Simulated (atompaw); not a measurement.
How hard is this oxygen (O) PAW (atompaw) potential?

atompaw 4.2.0.5 input, output lines left out:

```
O 8
LDA-PW scalarrelativistic loggrid 1500 logderivrange -4 5 226
2 2 0 0 0 0
2 1 4
0 0 0
c
v
v
2
1.55 1.30 1.40 1.45
y
1.85
n
y
1.25
n
y
-0.2
n
custom polynom gramschmidtortho besselshape
3 0 vpsmatchnc
0.80
0.80
1.55
1.55
1.55
```

The pseudo-atom Hamiltonian at the reference potential is diagonalised in spherical Bessel functions j_l(qr) that vanish at 20 bohr, with q² up to the cutoff. All-electron valence levels (Ry): 2s -1.7459, 2p -0.6760.

**Question.** How do the lowest levels (Ry) of each channel move with the cutoff, and are there ghosts?

**Answer.**

| cutoff (Ry) | s #1 | p #1 | p #2 | d #1 | d #2 | f #1 | Σ f·Δε (mRy) |
| --- | --- | --- | --- | --- | --- | --- | --- |
| 8 | -1.6097 | -0.1722 | 0.0477 | 0.0794 | 0.1897 | 0.1205 | 2287.4 |
| 12 | -1.6307 | -0.4138 | 0.0433 | 0.0794 | 0.1897 | 0.1205 | 1279.0 |
| 18 | -1.6346 | -0.6232 | 0.0414 | 0.0794 | 0.1897 | 0.1205 | 433.4 |
| 21 | -1.6417 | -0.6545 | 0.0411 | 0.0794 | 0.1897 | 0.1205 | 294.1 |
| 30 | -1.6708 | -0.6752 | 0.0410 | 0.0794 | 0.1897 | 0.1205 | 153.3 |
| 40 | -1.7081 | -0.6754 | 0.0410 | 0.0794 | 0.1897 | 0.1205 | 77.7 |
| 50 | -1.7292 | -0.6758 | 0.0410 | 0.0794 | 0.1897 | 0.1205 | 34.1 |
| 60 | -1.7386 | -0.6760 | 0.0410 | 0.0794 | 0.1897 | 0.1205 | 14.6 |
| 70 | -1.7432 | -0.6760 | 0.0410 | 0.0794 | 0.1897 | 0.1205 | 5.3 |
| 90 | -1.7455 | -0.6760 | 0.0410 | 0.0794 | 0.1897 | 0.1205 | 0.7 |
| 110 | -1.7456 | -0.6760 | 0.0410 | 0.0794 | 0.1897 | 0.1205 | 0.5 |
| 400 | -1.7458 | -0.6760 | 0.0410 | 0.0794 | 0.1897 | 0.1205 | 0.0 |

Result: no extra level below or beside the all-electron valence levels (s, p, d, f tested); 10 mRy is reached at 70 Ry and 1 mRy at 90 Ry.

Timing: the atompaw run behind this needed 2.7 s of wall time on one thread (processor not recorded).
